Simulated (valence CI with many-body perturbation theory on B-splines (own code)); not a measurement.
## Fl¹⁰⁹⁺: key properties

Level of theory: configuration interaction combined with many-body perturbation theory (CI+MBPT): three valence electrons over a frozen Dirac-Fock core [He], radial functions for each j: 11 s, 11 p, 10 d, 8 f, 5 g, 2 h, with the one-electron correlation potential Σ1 (screened to all orders), the two-electron term Σ2, the three-electron term Σ3, Breit, model QED; selected single and double excitations, second order for the rest, scaled by the run's own slope (own B-spline code, finite nucleus).

The last digits are not significant, and no measured levels were compared; by estimate large intervals hold to a few tenths of a per cent, small ones and those within an open d or f shell to about a per cent. The start configuration was taken from a lighter ion of the sequence.

Levels are named by their leading jj configuration (3d3/2^4 stands for four electrons in 3d with j = 3/2), which in mixed levels can hold well under half, so a name can repeat and another be missing.

Rates and lifetimes use the calculated energies. Strong lines usually hold to 10 to 20 %, long lifetimes can be off by a factor of two.

(1) What is the ground level?

(2) How well does LS coupling describe the low levels?

(3) Where does the other parity begin?

(4) What is the ionisation energy?

(5) Among levels below 51768 eV, which E1 lines absorb most strongly from the ground level?

Answers

(1) (2s^2 2p1/2) J=1/2, composition 100 % 2s2.2p 2P°, g = 0.516.

(2) Among the lowest 20 levels the leading LS term, summed over configurations, holds 77 % on average. For single configurations the figures are 76 % in LS and 99 % in jj coupling. Terms mix most in the J = 1/2 level at 485 eV, where the leading one holds 45 %.

(3) At (2s 2p1/2^2) J=1/2, 485 eV.

(4) 56170 eV.

(5) to (2s 2p1/2 2p3/2) J=3/2 at 0.09433 nm, f = 0.415; to (2s^2 3d3/2) J=3/2 at 0.03373 nm, f = 0.366; to (2s 2p1/2 2p3/2) J=1/2 at 0.09428 nm, f = 0.213.

The run behind this needed 2.1 min on one thread of Arm Neoverse V1. The host was shared, so the time is rough.
